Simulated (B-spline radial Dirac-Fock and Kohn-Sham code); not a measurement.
Photoemission from Bk at 3180 eV, detector at θ = 90°, φ = 0°

System: the Bk atom, configuration [Rn] 5f9 7s2. Level of theory: Dirac-Hartree-Slater photoionisation with a Latter tail; cross sections with all multipoles, angular parameters from the dipole term and its interference with E2; an atomic code on a B-spline grid. Thresholds are tabulated edges, those marked * orbital energies of the model. For linearly polarised light dσ/dΩ = σ/(4π) [1 + β P₂(cos θ) + (δ + γ cos²θ) sin θ cos φ], with θ from the polarisation vector and φ the angle between the beam and the projection of the electron momentum on the plane normal to the polarisation. The dipole factor is 1 + βP₂ and the non-dipole term is the rest of the bracket. Open shells are filled statistically over j.

```csv
subshell,threshold (eV),σ (kb),β,γ,δ,dipole factor,non-dipole term,dσ/dΩ (kb/sr)
4s,1748.0,10.9,1.56,0.97,0.001,0.218,+0.001,0.189
4p1/2,1558.0,12.3,1.42,0.70,0.005,0.292,+0.005,0.290
4p3/2,1249.0,39.7,1.38,0.25,0.002,0.309,+0.002,0.981
4d3/2,955.0,50.9,1.18,-0.07,0.016,0.409,+0.016,1.72
4d5/2,898.0,71.6,1.32,-0.06,0.015,0.341,+0.015,2.03
4f5/2,511.0,41.7,1.08,0.39,0.118,0.461,+0.118,1.92
4f7/2,495.0,51.8,1.06,0.42,0.119,0.468,+0.119,2.42
5s,399.0,3.50,1.64,0.64,-0.003,0.178,-0.003,0.0487
5p1/2,326.0,3.81,1.64,0.35,-0.016,0.182,-0.016,0.0504
5p3/2,237.0,10.4,1.55,0.09,-0.006,0.226,-0.006,0.182
5d3/2,130.0,10.4,1.34,-0.03,0.020,0.329,+0.020,0.288
5d5/2,117.0,14.2,1.42,0.00,0.018,0.290,+0.018,0.349
5f5/2,9.29*,2.74,1.12,0.45,0.111,0.438,+0.111,0.120
5f7/2,7.65*,3.30,1.10,0.48,0.111,0.450,+0.111,0.148
6s,58.40*,0.737,1.66,0.57,-0.003,0.170,-0.003,0.00979
6p1/2,37.02*,0.676,1.67,0.29,-0.017,0.166,-0.017,0.00804
6p3/2,24.13*,1.56,1.57,0.07,-0.006,0.213,-0.006,0.0258
7s,5.42*,0.0588,1.66,0.56,-0.003,0.169,-0.003,0.000776
```

Values without a named source are computed, but for edge energies of neutral atoms, which are taken from tables.
